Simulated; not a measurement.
A set of 12 reactions (ligand exchange), with CCSD(T)/CBS values in kJ/mol:

| reaction | ΔE |
| --- | --- |
| `[CH3][InH][Br]` + PH₃ → `[CH3][InH][PH2]` + HBr | 100.6 |
| `[CH3][SnH2][SiH2]N` + NH₃ → `N[SiH2]N` + `[CH3][SnH3]` | -41.8 |
| `NB(O)CF` + `NCF` → `NB(O)NCF` + `CF` | -75.1 |
| `N[SiH2][AlH][S][SiH3]` + `N[SiH](N)F` → `N[SiH2]N[SiH](N)F` + `[AlH2][S][SiH3]` | -75.6 |
| `[OH][In]([OH])[O][SiH3]` + HCl → `[OH][In]([OH])[Cl]` + `O[SiH3]` | -69.0 |
| `OB[NH][AlH2]` + `C=CS` → `C=CSBO` + `[NH2][AlH2]` | 33.0 |
| `O=C=[N][AlH][F]` + H–F → `[F][AlH][F]` + `N=C=O` | -39.8 |
| `CO[Si](C)(F)[GeH3]` + `[OH][GeH2][F]` → `[F][GeH2][O][GeH3]` + `CO[SiH](C)F` | -25.1 |
| `B[C](=C)[AlH][CH3]` + `[SiH3][SiH2]N[SiH2]Cl` → `BN([SiH2][SiH3])[SiH2]Cl` + `C=[CH][AlH][CH3]` | -102.6 |
| `[F][SnH2][O]C(F)(F)F` + HBr → `[F][SnH2][Br]` + `OC(F)(F)F` | -64.1 |
| `F[SiH]1CB1[SiH3]` + `[OH][Al]([F])[SH]` → `[F][Al]([SH])[O][SiH3]` + `F[SiH]1BC1` | -90.8 |
| `CBCl` + H–F → `CBF` + HCl | -45.8 |

Calculated with an electronic-structure code (gas phase, PBE0-D4/def2-TZVP geometries, no zero-point term in ΔE). CBS: MP2 limit from def2 TZ/QZ plus the TZ coupled-cluster correction, frozen cores. Small cases extrapolate CCSD(T) itself. Functionals use def2-TZVPP. B3LYP here is the variant with VWN-RPA as its local correlation; programs differ in this. Elements past krypton have def2 core potentials. For Br, Ge, In, Sn outer-core shells are correlated without core-valence functions, which leaves a few kJ/mol of doubt a bond. Scalar relativity is left out up to krypton. One conformer a species, not always the lowest. Close contacts that the SMILES don't draw, and that count in the energies: H···Al 2.00 Å in `N[SiH2][AlH][S][SiH3]`.

Give the mean, mean absolute and largest difference (level minus CCSD(T)/CBS, kJ/mol) for: PBE-D4, r2SCAN-D4, PBE0-D4, ωB97M-V, PBE, B3LYP, CCSD/def2-TZVPP, CCSD(T)/def2-TZVPP, HF/def2-QZVPP, MP2/def2-QZVPP, SCS-MP2/def2-QZVPP, HF/CBS(def2), MP2/CBS(def2), CCSD/CBS(def2). (Best estimate.)

Computed: 
| level | mean | mean absolute | largest |
| --- | --- | --- | --- |
| PBE-D4 | 5.3 | 10.3 | 26.0 |
| r2SCAN-D4 | 0.1 | 3.9 | 9.5 |
| PBE0-D4 | 3.0 | 7.5 | 19.3 |
| ωB97M-V | -2.1 | 3.1 | -8.4 |
| PBE | 4.5 | 10.6 | 25.7 |
| B3LYP | -3.0 | 5.2 | -12.3 |
| CCSD/def2-TZVPP | -2.3 | 3.8 | -8.0 |
| CCSD(T)/def2-TZVPP | -1.0 | 2.6 | 5.1 |
| HF/def2-QZVPP | -11.3 | 19.2 | -38.4 |
| MP2/def2-QZVPP | -1.8 | 2.8 | -6.8 |
| SCS-MP2/def2-QZVPP | -3.6 | 4.5 | -14.2 |
| HF/CBS(def2) | -11.4 | 19.2 | -38.8 |
| MP2/CBS(def2) | -1.2 | 2.7 | 6.1 |
| CCSD/CBS(def2) | -1.3 | 2.5 | -5.9 |

The largest T1 diagnostic in the set is 0.018, for `N=C=O` (customary mark 0.02).

CCSD(T)/CBS is a level of theory with its own doubt, and the functionals carry their triple-zeta basis error, so these figures describe this set and don't rank the functionals.

Wall times of runs on species here (2 to 15 atoms): PBE-D4/def2-TZVPP single point (45 runs), 0.2 to 14 s each on 2 to 4 threads, plus one NVIDIA H100 GPU for 3 of the runs; B97M-V/def2-TZVPP single point (34 runs), 0.45 to 17 s each on 2 to 4 threads, plus one NVIDIA H100 GPU for one of the runs; MP2/def2-QZVPP single point (29 runs), 3.5 to 43 s each on 2 to 4 threads, plus one NVIDIA H100 GPU for 4 of the runs; PBE0-D4/def2-TZVP vibrational analysis (34 runs), 1.2 s to 6.3 min each on 2 to 4 threads, plus one NVIDIA H100 GPU for one of the runs. They ran on various AMD EPYC, Arm Neoverse and Intel Xeon processors (where recorded). Some hosts and some GPUs were shared, and the program was a development build.
